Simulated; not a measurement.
Q: Charge is removed step by step from the 6s1/2 level of the thallium ion Tl2+, starting from [Xe] 4f14 5d10 6s1. Code: a radial shooting solver on a logarithmic mesh with Libxc functionals. Model: Dirac Kohn-Sham, LDA (Slater exchange, Perdew-Wang correlation), spin-unpolarised, spherical densities, point nucleus. At the starting occupation the eigenvalue is -25.811 eV. Estimate the energy to remove one whole electron from this level, the eigenvalue at the end, and how far E(n) bends from a straight line.

A: Delta-SCF 30.594 eV; final eigenvalue -35.443 eV; the deviation from the straight line is -1.205 eV at 0.5 electron removed, the largest on the grid computed. Slater's transition state (half an electron removed) gives 30.578 eV. Integrating minus the eigenvalue over the occupation (Janak's theorem) gives 30.594 eV. The mean slope of the eigenvalue, de/dn, is 9.63 eV per electron. Ionisation energy of Tl2+ in the NIST Atomic Spectra Database: 29.852 eV (measured).

Beside tabulated values, note that spin-unpolarised runs miss the spin-polarisation part of the exchange energy of open shells.

Time and hardware: 5 timed runs behind this took 0.2 to 0.24 s of wall time each (median 0.23 s), on one thread (processor not recorded).
